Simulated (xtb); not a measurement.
xtb was given this input:
```
$ xtb mol.xyz --gfn 2 --uhf 1 --opt vtight --json

# file mol.xyz
5

Cl     2.17208200     0.27137527     0.07772589
C      0.75043433    -0.45247616     0.07455626
C     -0.51798685    -0.24171387     0.00131571
Cl    -1.24112282     1.38205340    -0.19879145
H     -1.27488336    -1.02082664     0.02553475
```

**Question.** What does this run give for the dipole moment, total energy at the end of the optimisation?

**Answer.** 
| Quantity | Value |
|---|---|
| dipole moment | 0.96 D |
| total energy at the end of the optimisation | -13.7775 Eh |
